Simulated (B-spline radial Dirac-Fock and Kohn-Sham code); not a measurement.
# Core and valence levels of Cm³⁺

System: the Cm³⁺ ion, configuration [Rn] 5f5 6d2 (an excited configuration); nuclear rms radius 5.8153 fm (A = 247).

These are calculated numbers from a radial B-spline solver; the model is Dirac-Fock (average of configuration) total-energy differences with a finite nucleus, the Breit interaction including its frequency dependence, and self-energy and vacuum-polarisation corrections. No correlation. Energies are counted from the vacuum level.

All terms are in eV, carry their sign (relaxation lowers the binding energy) and add up to the binding energy; ⟨r⟩ is the mean radius of the orbital in the initial state.

```csv
subshell,−ε (Koopmans),relaxation,Gaunt,retardation,self-energy,vacuum polarisation,binding energy,⟨r⟩ (bohr)
K (1s),129240.4,-108.49,-617.48,60.03,-406.76,108.31,128276.1,0.013
L1 (2s),24765.5,-64.83,-76.78,6.06,-68.50,17.72,24579.1,0.053
L2 (2p1/2),23892.4,-71.01,-129.01,11.87,-7.48,2.43,23699.2,0.043
L3 (2p3/2),19148.2,-64.02,-79.83,19.49,-6.36,-0.51,19017.0,0.053
M1 (3s),6456.6,-36.83,-15.45,1.24,-16.10,4.18,6393.6,0.138
M2 (3p1/2),6058.9,-38.55,-25.85,1.91,-2.18,0.64,5994.9,0.129
M3 (3p3/2),4943.0,-34.70,-15.47,3.99,-1.71,-0.16,4895.0,0.148
M4 (3d3/2),4323.2,-38.60,-11.49,1.14,0.99,-0.18,4275.0,0.128
M5 (3d5/2),4104.0,-37.36,-8.07,1.24,0.44,-0.17,4060.1,0.134
N1 (4s),1763.4,-17.36,-3.60,0.29,-4.35,1.14,1739.5,0.298
N2 (4p1/2),1580.6,-17.58,-6.15,0.43,-0.50,0.16,1556.9,0.296
N3 (4p3/2),1279.7,-15.58,-3.28,0.97,-0.39,-0.06,1261.4,0.332
N4 (4d3/2),989.7,-15.95,-1.91,0.15,0.30,-0.06,972.2,0.328
N5 (4d5/2),934.9,-15.37,-1.08,0.19,0.17,-0.05,918.7,0.338
N6 (4f5/2),552.3,-16.40,0.06,-0.11,0.28,-0.04,536.1,0.324
N7 (4f7/2),537.7,-16.09,0.44,-0.10,0.22,-0.04,522.1,0.330
O1 (5s),445.4,-7.12,-0.79,0.05,-1.11,0.29,436.7,0.617
O2 (5p1/2),369.6,-6.84,-1.34,0.08,-0.09,0.04,361.4,0.638
O3 (5p3/2),294.8,-5.84,-0.62,0.21,-0.06,-0.02,288.5,0.713
O4 (5d3/2),180.0,-5.14,-0.21,0.01,0.09,-0.02,174.7,0.787
O5 (5d5/2),168.4,-4.86,-0.05,0.01,0.06,-0.02,163.6,0.813
"O6,7 (5f)",47.12,-2.86,0.16,-0.03,0.05,-0.01,44.43,1.126
P1 (6s),98.66,-1.62,-0.15,0.01,-0.24,0.06,96.72,1.337
P2 (6p1/2),72.99,-1.40,-0.23,0.01,-0.02,0.01,71.36,1.456
P3 (6p3/2),58.54,-0.98,-0.09,0.03,-0.01,0.00,57.49,1.658
"P4,5 (6d)",30.11,-0.35,0.00,0.00,0.01,0.00,29.77,2.306
```

For the deepest level, K (1s), the Breit terms make up -0.435 % of the binding energy, QED -0.233 % and orbital relaxation -0.085 %.

Spin-orbit splittings: 2p 4682.2 eV, 3p 1099.9 eV, 3d 214.9 eV, 4p 295.5 eV, 4d 53.54 eV, 4f 13.97 eV, 5p 72.90 eV, 5d 11.11 eV.
